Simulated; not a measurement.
`C=C(F)C(F)(F)F` + H₂ → `C=CF` + `FC(F)F` at 500 K and 1 bar (hydrogenolysis of a C–C bond).

Calculated with an electronic-structure code (gas phase, PBE0-D4/def2-TZVP geometries, no zero-point term in ΔE). CCSD(T)/CBS adds triple-zeta CCSD(T) − MP2 to the extrapolated MP2 energy (def2 sets, frozen cores). This one scheme is used for every species.

| species | CCSD(T)/CBS energy (Eh) | H − E (kJ/mol) | S (J/(mol·K)) |
| --- | --- | --- | --- |
| `C=C(F)C(F)(F)F` | -514.49778 | 173.7 | 395.3 |
| H₂ | -1.17544 | 41.0 | 145.5 |
| `C=CF` | -177.66469 | 139.4 | 282.9 |
| `FC(F)F` | -338.02896 | 90.5 | 290.1 |

H − E and S are ideal-gas, rigid-rotor, harmonic terms from PBE0-D4/def2-TZVP. For small species the MP2-based limit differs from directly extrapolated CCSD(T) by up to some mEh (0.8 for H₂); such offsets cancel only in part. 1 Eh = 2625.50 kJ/mol, R = 8.31446 J/(mol·K).

Problem. By hand: ΔE, ΔH, ΔS and ΔG.

Solution. ΔE = (-177.66469) + (-338.02896) − (-514.49778) − (-1.17544) = -0.02043 Eh = -53.6 kJ/mol. Δ(H − E) = 139.4 + 90.5 − 173.7 − 41.0 = 15.2, so ΔH = -38.4 kJ/mol. ΔS = 282.9 + 290.1 − 395.3 − 145.5 = 32.2 J/(mol·K). ΔG = -38.4 − 500 × (32.2)/1000 = -54.5 kJ/mol.

Problem. By hand: the equilibrium constant, and the temperature at which ΔG would vanish if ΔH and ΔS stayed fixed.

Solution. log₁₀ K = −ΔG/(RT ln 10) = 5.7. ΔH and −TΔS have one sign here, so there is no such temperature.

TΔS isn't small against ΔH here. A doubt of 5 kJ/mol in ΔE shifts log₁₀ K by 0.5 here. These are equilibria of isolated gas molecules and say nothing of rates. Largest T1 diagnostic: 0.012 (customary marks: 0.02 for closed shells, 0.045 for open ones).

Wall-clock times of runs on species here (2 to 9 atoms): PBE0-D4/def2-TZVP relaxation (4 runs), 0.15 to 22 s each; PBE0-D4/def2-TZVP vibrational analysis (4 runs), 0.15 s to 1.9 min each. They ran on 2 to 4 threads of Arm Neoverse V2 (where recorded). Some hosts were shared with other jobs. The program was a development build.
